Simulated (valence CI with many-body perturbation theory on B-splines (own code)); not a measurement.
**Og¹¹²⁺ in brief**

Calculated by valence CI with perturbative core correlation (CI+MBPT): four valence electrons over a frozen Dirac-Fock core [He], radial functions for each j: 11 s, 11 p, 9 d, 7 f, 5 g, 2 h, 1 i, with the one-electron correlation potential Σ1, the two-electron term Σ2, the three-electron term Σ3, Breit, model QED; selected CI, second order for the rest (own B-spline code, finite nucleus).

The last digits are not significant, and no measured levels were compared; by estimate large intervals hold to a few tenths of a per cent, small ones and those within an open d or f shell to about a per cent. Among the levels kept, up to 300 cm⁻¹ of a level comes from second order outside the variational space, and about a tenth of that is noise between levels of different J, which matters for small intervals. The start configuration was taken from a lighter ion of the sequence.

Levels are named by their leading jj configuration (3d3/2^4 stands for four electrons in 3d with j = 3/2), which in mixed levels can hold well under half, so a name can repeat and another be missing.

Rates and lifetimes use the calculated energies. Strong lines usually hold to 10 to 20 %, long lifetimes can be off by a factor of two.

**Question.** What is the ground level?

**Answer.** (2s^2 2p1/2^2) J=0, composition 67 % 2s2.2p2 3P + 33 % 2s2.2p2 1S.

**Question.** Name the longest-lived excited levels whose lifetime is computed, and their main decay.

**Answer.** (2s 2p1/2^2 2p3/2) J=2 at 15687 eV lives 3.73 ps, mostly by M2 to (2s^2 2p1/2^2) J=0; (2s^2 2p1/2 2p3/2) J=2 at 15258 eV lives 1.24 ps, mostly by E2 to (2s^2 2p1/2^2) J=0.

**Question.** What are the static dipole polarisabilities of the lowest levels?

**Answer.** (2s^2 2p1/2^2) J=0 2.81e-06 bohr³, of which the core gives 1.55e-08.

**Question.** Where does the other parity begin?

**Answer.** At (2s 2p1/2^2 2p3/2) J=2, 15687 eV.

**Question.** How well does LS coupling describe the low levels?

**Answer.** Among the lowest 20 levels the leading LS term, summed over configurations, holds 68 % on average. For single configurations the figures are 67 % in LS and 99 % in jj coupling. Terms mix most in the J = 1 level at 15871 eV, where the leading one holds 33 %.

**Question.** What is the ionisation energy?

**Answer.** 61402 eV.

**Question.** Among levels below 49538 eV, which E1 lines absorb most strongly from the ground level?

**Answer.** to (2s 2p1/2^2 2p3/2) J=1 at 0.07812 nm, f = 0.677; to (2s^2 2p1/2 3d3/2) J=1 at 0.03035 nm, f = 0.666; to (2s 2p1/2^2 3p1/2) J=1 at 0.03389 nm, f = 0.279.

Time and hardware: the calculation behind this took 2.8 min on one thread of Arm Neoverse V1. The host was shared with other jobs.
